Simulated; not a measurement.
Bonds to the group Y in Y-Te(OH). Gas-phase values, no solvent. Each species was relaxed from one start; no search for lower structures was made at this level. In the def2 sets, heavy atoms carry core potentials. Strings in code marks are SMILES.

Quantity: electronic energy of isomers of C4H10OTe relative to `CC(C)(C)[Te]O` (C–C–Te–O torsion 58°, C–Te–O–H torsion 94°), in eV.

Species formed or compared: `CCCC[Te]O` (neutral, multiplicity 1), with this geometry (Å):

```xyz
16

C     -1.9726     1.1168    -0.5574
C     -1.1979    -0.1981    -0.4812
C      0.1196    -0.0682     0.2911
C      0.9027    -1.3722     0.3556
Te     2.8555    -1.1292     1.3055
O      3.3691     0.4802     0.1875
H     -2.9108     1.0021    -1.1227
H     -1.3759     1.9001    -1.0536
H     -2.2313     1.4866     0.4487
H     -0.9846    -0.5641    -1.5013
H     -1.8246    -0.9739    -0.0056
H      0.7518     0.6970    -0.1913
H     -0.0836     0.2935     1.3145
H      0.3878    -2.1430     0.9529
H      1.0873    -1.7840    -0.6471
H      3.1074     1.2563     0.7043
```

**Question.** Estimate the electronic energy of isomers of C4H10OTe relative to `CC(C)(C)[Te]O` (C–C–Te–O torsion 58°, C–Te–O–H torsion 94°) that PBE-D3(BJ)/def2-TZVP // B3LYP-D3(BJ)/def2-SVP returns for this input.

**Answer.** 0.110 eV.
